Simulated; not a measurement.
Problem. The hassium ion Hs4+, configuration [Hg] 5f14 6p4 6d4 6f2 (not the ground configuration). Method: scalar-relativistic Kohn-Sham, BLYP, spin-polarised, spherical densities, point nucleus; open shells are filled with parallel spins first (spin-orbit coupling, left out, can overturn this in heavy ions); computed with a radial shooting solver on a logarithmic mesh with Libxc functionals. Some entries of the table are withheld. Estimate them.

orbital,occ.,eigenvalue (Ry),<r^2> (bohr^2)
1s up,1,-12879.53,0.0001580
1s down,1,-12879.52,0.0001580
2s up,1,-2579.224,0.002312
2s down,1,-2579.206,0.002312
2p up,3,-1975.974,0.002341
2p down,3,-1975.954,0.002341
3s up,1,-686.5380,0.01500
3s down,1,-686.5250,0.01500
3p up,3,-524.9940,0.01764
3p down,3,-524.9806,0.01764
3d up,5,-421.6346,0.01498
3d down,5,-421.6179,0.01498
4s up,1,-194.6659,0.06728
4s down,1,-194.6443,0.06728
4p up,3,-142.4432,0.08399
4p down,3,-142.4228,0.08398
4d up,5,-103.0750,0.09057
4d down,5,-103.0520,0.09056
4f up,7,-65.39389,0.08290
4f down,7,-65.37126,0.08288
5s up,1,-51.49643,0.2639
5s down,1,-51.44581,0.2639
5p up,3,-34.35601,0.3519
5p down,3,-34.31004,0.3518
5d up,5,-20.30097,0.4593
5d down,5,-20.24886,0.4576
6s up,1,-11.99108,1.140
6s down,1,-11.78699,1.124
6p up,3,-7.55456,1.737
5f up,7,(1),0.7360
5f down,7,(2),0.7196
6p down,1,-7.25885,1.723
6d up,4,-4.02096,3.046
6d down,0,-3.70834,3.130
6f up,2,-1.64673,9.175

Solution. 
(1) 5f up eigenvalue (Ry): -7.40021
(2) 5f down eigenvalue (Ry): -7.29681

Timing: the calculation behind this needed 0.54 s of wall time on one thread (processor not recorded).
